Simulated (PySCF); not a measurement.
Cs, charge +1, triplet (a state made from the parent by changing its charge; the spin is typed, not shown lowest) (core potentials on Cs); M062X/def2-SVP (PySCF).

PySCF was given this input:
```python
from pyscf import gto, scf, dft

mol = gto.Mole()
mol.atom = '''
    Cs    0.00000000    0.00000000    0.00000000
'''
mol.basis = 'def2-svp'
mol.ecp = {'Cs': 'def2-svp'}
mol.charge = 1
mol.spin = 2
mol.verbose = 3
mol.build()

mf = dft.UKS(mol)
mf.xc = 'm062x'
mf.kernel()
```

Task: Write the output that PySCF gives for this input, abridged.

Result: 
```
converged SCF energy = -19.4121356243437  <S^2> = 2.0004323  2S+1 = 3.0002882
```
